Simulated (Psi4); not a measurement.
H8N3Si3, charge +1, singlet, geometry from GFN2-xTB (a state made from the parent by changing its charge); R2SCAN/STO-3G (Psi4).

Psi4 was given this input:
```
memory 2 GB

molecule {
1 1
  N     0.62299801   -1.54036233    0.08250806
  Si    1.73964170   -0.32533015   -0.18897763
  N     1.11405294    1.22550422   -0.16891072
  Si   -0.60285170    1.73300251    0.00928528
  N    -1.49639650    0.25526403   -0.12757313
  Si   -1.16019011   -1.39605226    0.27350873
  H     0.95028882   -2.49475643    0.13332461
  H     3.13092010   -0.59443914   -0.43434845
  H     1.74763573    2.00385493   -0.28412092
  H    -0.88752388    2.57630217   -1.14445312
  H    -0.67403132    2.35717295    1.32784228
  H    -2.47003439    0.41044644   -0.34095973
  H    -1.73856370   -2.26547213   -0.74299525
  H    -1.41567068   -1.73863140    1.67011209
}

set basis sto-3g
set scf_type pk
set puream true
set d_convergence 1e-8
set dft_radial_points 99
set dft_spherical_points 590

energy('r2scan')
print_variables()
```

It wrote (shortened):

```
   => Loading Basis Set <=

    Name: STO-3G
    Role: ORBITAL
    Keyword: BASIS

         ---------------------------------------------------------
                                   SCF
               by Justin Turney, Rob Parrish, Andy Simmonett
                          and Daniel G. A. Smith
                              RKS Reference
         ---------------------------------------------------------

  ==> Geometry <==

    Molecular point group: c1
    Full point group: C1

    Geometry (in Angstrom), charge = 1, multiplicity = 1:

       Center              X                  Y                   Z               Mass
    ------------   -----------------  -----------------  -----------------  -----------------
         N            0.612941181485    -1.538474777511     0.083894453929    14.003074004430
         SI           1.729584871485    -0.323442597511    -0.187591236071    27.976926534650
         N            1.103996111485     1.227391772489    -0.167524326071    14.003074004430
         SI          -0.612908528515     1.734890062489     0.010671673929    27.976926534650
         N           -1.506453328515     0.257151582489    -0.126186736071    14.003074004430
         SI          -1.170246938515    -1.394164707511     0.274895123929    27.976926534650
         H            0.940231991485    -2.492868877511     0.134711003929     1.007825032230
         H            3.120863271485    -0.592551587511    -0.432962056071     1.007825032230
         H            1.737578901485     2.005742482489    -0.282734526071     1.007825032230
         H           -0.897580708515     2.578189722489    -1.143066726071     1.007825032230
         H           -0.684088148515     2.359060502489     1.329228673929     1.007825032230
         H           -2.480091218515     0.412333992489    -0.339573336071     1.007825032230
         H           -1.748620528515    -2.263584577511    -0.741608856071     1.007825032230
         H           -1.425727508515    -1.736743847511     1.671498483929     1.007825032230

  Running in c1 symmetry.

  Rotational constants: A =      0.07591  B =      0.07100  C =      0.03798 [cm^-1]
  Rotational constants: A =   2275.71104  B =   2128.57739  C =   1138.48027 [MHz]
  Nuclear repulsion =  458.306940171208623

  Charge       = 1
  Multiplicity = 1
  Electrons    = 70
  Nalpha       = 35
  Nbeta        = 35

  ==> Algorithm <==

  SCF Algorithm Type is PK.
  DIIS enabled.
  MOM disabled.
  Fractional occupation disabled.
  Guess Type is SAD.
  Energy threshold   = 1.00e-06
  Density threshold  = 1.00e-08
  Integral threshold = 1.00e-12

  ==> Primary Basis <==

  Basis Set: STO-3G
    Blend: STO-3G
    Number of shells: 32
    Number of basis functions: 50
    Number of Cartesian functions: 50
    Spherical Harmonics?: true
    Max angular momentum: 1

  ==> DFT Potential <==

   => LibXC <=

    Version 7.1.2
    S. Lehtola, C. Steigemann, M. J. T. Oliveira, and M. A. L. Marques,  SoftwareX 7, 1–5 (2018) (10.1016/j.softx.2017.11.002)

   => Composite Functional: R2SCAN <=

    r2SCAN Meta-GGA XC Functional  (0.1021/acs.jpclett.0c02405)
    J. W. Furness, A. D. Kaplan, J. Ning, J. P. Perdew, J. Sun  J. Phys. Chem. Lett.  11, 8208–8215, 2020

    Deriv               =              1
    GGA                 =           TRUE
    Meta                =           TRUE

    Exchange Hybrid     =          FALSE
    MP2 Hybrid          =          FALSE

   => Exchange Functionals <=

    1.0000   XC_MGGA_X_R2SCAN

   => Correlation Functionals <=

    1.0000   XC_MGGA_C_R2SCAN

   => LibXC Density Thresholds  <==

    XC_MGGA_C_R2SCAN:  1.00E-15
    XC_MGGA_X_R2SCAN:  1.00E-11

   => Molecular Quadrature <=

    Radial Scheme          =       TREUTLER
    Pruning Scheme         =           NONE
    Nuclear Scheme         =       TREUTLER

    Blocking Scheme        =         OCTREE
    BS radius alpha        =              1
    Pruning alpha          =              1
[...]
      Number of basis functions:        50

      Integral cutoff                 1.00e-12
      Number of threads:                 1

  Performing in-core PK
  Using 1626900 doubles for integral storage.
  We computed 115851 shell quartets total.
  Whereas there are 139656 unique shell quartets.

  ==> DiskJK: Disk-Based J/K Matrices <==

    J tasked:                  Yes
    K tasked:                   No
    wK tasked:                  No
    Schwarz Cutoff:          1E-12

  Minimum eigenvalue in the overlap matrix is 2.7421691965E-01.
  Reciprocal condition number of the overlap matrix is 1.2319146678E-01.
    Using symmetric orthogonalization.

  ==> Pre-Iterations <==

  SCF Guess: Superposition of Atomic Densities via on-the-fly atomic UHF (no occupation information).

   -------------------------
    Irrep   Nso     Nmo
   -------------------------
     A         50      50
   -------------------------
    Total      50      50
   -------------------------

  ==> Iterations <==

                        Total Energy        Delta E     RMS |[F,P]|

   @RKS iter SAD: -1022.45138335248805   -1.02245e+03   0.00000e+00
   @RKS iter   1: -1024.93858983396558   -2.48721e+00   1.03859e-02 DIIS/ADIIS
   @RKS iter   2: -1024.73847327829435    2.00117e-01   1.50314e-02 DIIS/ADIIS
   @RKS iter   3: -1025.12283554861210   -3.84362e-01   2.13696e-03 DIIS/ADIIS
   @RKS iter   4: -1025.13165297010846   -8.81742e-03   3.54573e-04 DIIS/ADIIS
   @RKS iter   5: -1025.13178583302852   -1.32863e-04   2.07322e-04 DIIS/ADIIS
   @RKS iter   6: -1025.13185270283589   -6.68698e-05   3.72291e-05 DIIS
   @RKS iter   7: -1025.13185396312815   -1.26029e-06   2.82048e-05 DIIS
   @RKS iter   8: -1025.13185528693157   -1.32380e-06   3.26954e-06 DIIS
   @RKS iter   9: -1025.13185530632609   -1.93945e-08   4.31632e-07 DIIS
   @RKS iter  10: -1025.13185530669352   -3.67436e-10   6.43367e-08 DIIS
   @RKS iter  11: -1025.13185530670626   -1.27329e-11   6.47273e-09 DIIS
  Energy and wave function converged.

  ==> Post-Iterations <==

   Electrons on quadrature grid:
      Ntotal   =   70.0000014195 ; deviation = 1.420e-06

    Orbital Energies [Eh]
    ---------------------

    Doubly Occupied:

[...]
    Virtual:

[...]
    Final Occupation by Irrep:
              A
    DOCC [    35 ]
    NA   [    35 ]
    NB   [    35 ]

  @RKS Final Energy: -1025.13185530670626

   => Energetics <=

    Nuclear Repulsion Energy =            458.3069401712086233
    One-Electron Energy =               -2321.0078421124217130
    Two-Electron Energy =                 923.9236795522463126
    DFT Exchange-Correlation Energy =     -86.3546329177394227
    Empirical Dispersion Energy =           0.0000000000000000
    VV10 Nonlocal Energy =                  0.0000000000000000
    Total Energy =                      -1025.1318553067062567

Computation Completed

Properties will be evaluated at   0.000000,   0.000000,   0.000000 [a0]

Properties computed using the SCF density matrix

 Multipole Moments:

 ------------------------------------------------------------------------------------
     Multipole            Electronic (a.u.)      Nuclear  (a.u.)        Total (a.u.)
 ------------------------------------------------------------------------------------

 L = 1.  Multiply by 2.5417464519 to convert [e a0] to [Debye]
 Dipole X            :          2.5064979           -1.3493297            1.1571682
 Dipole Y            :         -0.4660441            0.2532544           -0.2127897
 Dipole Z            :         -0.2741292            0.1860138           -0.0881154
 Magnitude           :                                                    1.1798653

 ------------------------------------------------------------------------------------

  Variable Map:
  ----------------------------------------------------------------------------
[...]
  Array Variable Map:
  ----------------------------------------------------------------------------
[...]
[...]
```
